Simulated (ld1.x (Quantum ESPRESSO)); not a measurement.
Pseudopotential generation for protactinium: PAW, LDA (PZ), scalar-relativistic.

ld1.x (Quantum ESPRESSO) 7.5 input, shortened:

```
&input
   title='Pa', zed=91., rel=1, dft='PZ', iswitch=3,
   config='[Rn] 5f3 6d0 7s2 7p0'
 /
 &inputp
   pseudotype=3, lpaw=.true., tm=.true., lloc=-2, rcloc=1.80,
   nlcc=.true., new_core_ps=.true.,
   which_augfun='PSQ', rmatch_augfun_nc=.true.
 /
8
6S  1  0   2.00   0.00  2.80  3.05  0.0
7S  2  0   2.00   0.00  2.80  3.05  0.0
6P  2  1   6.00   0.00  2.45  2.90  0.0
7P  3  1   0.00   0.00  2.45  2.90  0.0
6D  3  2   0.00   0.00  3.40  4.15  0.0
6D  3  2   0.00   0.15  3.40  4.15  0.0
5F  4  3   3.00   0.00  1.70  2.00  0.0
5F  4  3   0.00   4.60  1.70  2.00  0.0
 &test
   configts(1)='5f3 6s2 6p6 6d0 7s2 7p0'
 /
```

Q: Does the generator finish with these settings?

A: Yes, a potential is produced and its reference levels are reproduced.

Q: Estimate the cutoffs (Ry, on a coarse ladder) from which the occupation-weighted sum of valence levels, in a spherical-Bessel basis at the reference potential, stays within 10 and 1 mRy of its value at 400 Ry.

A: 35 Ry and 50 Ry.

Q: What does a ghost test show?

A: Ghost state, extra bound levels that the all-electron valence spectrum of the same l lacks: d at -13.7 eV. A true bound ghost makes a file unfit for plane-wave use.

Q: Is the overlap operator S = 1 + Σ q|β⟩⟨β| positive definite (Bessel basis up to 400 Ry)?

A: Barely: its lowest eigenvalue is 0.027 (p channel).

Q: Which valence shell sets the plane-wave cutoff?

A: 5f: its level needs 35 Ry to come within 1 mRy, against 12 Ry for 7s.

Test run stopped at test 1 of 9 (negative rho).

Cost: the calculation behind this took 1.8 s of wall time on one thread (processor not recorded).
